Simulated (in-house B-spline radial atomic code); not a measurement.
Radial electron density of U II (U+), [Rn] 5f3 7s2. Method: scalar-relativistic (X2C) Hartree-Fock, spin-polarised, averaged over the determinants with the given up and down occupations, Fermi nucleus of rms radius 5.8571 fm. Calculated with a radial B-spline atomic code at the basis-set limit.

One-electron X2C: radii and densities carry no picture-change correction, so inner-shell <1/r> comes out high (for 1s by about 2 % at Z = 33, 5 % at 54, 10 % at 75, 30 % at 118) and <r> low.

Columns: r (bohr), 4πr²n(r) (electrons per bohr), bar.

```
0.000217    6.278 ##
0.000275    8.458 ##
0.000348    11.27 ###
 0.00044     14.9 ####
0.000557    19.59 #####
0.000704    25.52 ######
0.000891    33.04 ########
 0.00113    42.45 ##########
 0.00143     53.8 #############
  0.0018    66.87 ################
 0.00228    82.13 ####################
 0.00289    98.63 ########################
 0.00365    114.8 ############################
 0.00462    129.2 ################################
 0.00585    139.1 ##################################
  0.0074    142.3 ###################################
 0.00936    137.8 ##################################
  0.0118    127.8 ###############################
   0.015    117.8 #############################
  0.0189    117.3 #############################
   0.024    132.7 #################################
  0.0303    159.1 #######################################
  0.0383    179.3 ############################################
  0.0485    175.1 ###########################################
  0.0614    151.7 #####################################
  0.0776    141.9 ###################################
  0.0982    161.7 ########################################
   0.124    172.7 ##########################################
   0.157    139.9 ##################################
   0.199    106.1 ##########################
   0.252      117 #############################
   0.318      122 ##############################
   0.403     83.2 ####################
   0.509     47.9 ############
   0.644    39.28 ##########
   0.815    31.97 ########
    1.03    20.06 #####
     1.3    12.84 ###
    1.65    8.665 ##
    2.09    4.703 #
    2.64    2.085 #
    3.34    1.061 
    4.23   0.6134 
    5.35   0.2608 
    6.77  0.06305 
    8.56 0.007493 
    10.8 0.0003785 
    13.7 5.774e-06
```

On this grid the curve has 4 maxima, near 0.0074, 0.0383, 0.124, 0.318 bohr.

The 5f up radial function P(r) = rR(r), positive near the nucleus:

| r (bohr) | P |
| --- | --- |
| 0.0189 | 0.001138 |
| 0.0303 | 0.005549 |
| 0.0485 | 0.0239 |
| 0.0776 | 0.08545 |
| 0.124 | 0.2305 |
| 0.199 | 0.4093 |
| 0.318 | 0.3344 |
| 0.509 | -0.2086 |
| 0.815 | -0.8007 |
| 1.3 | -0.8475 |
| 2.09 | -0.482 |
| 3.34 | -0.1571 |
| 5.35 | -0.02411 |
| 8.56 | -0.001111 |

A run of the calculation behind this took 0.85 s of wall time on one thread (processor not recorded).
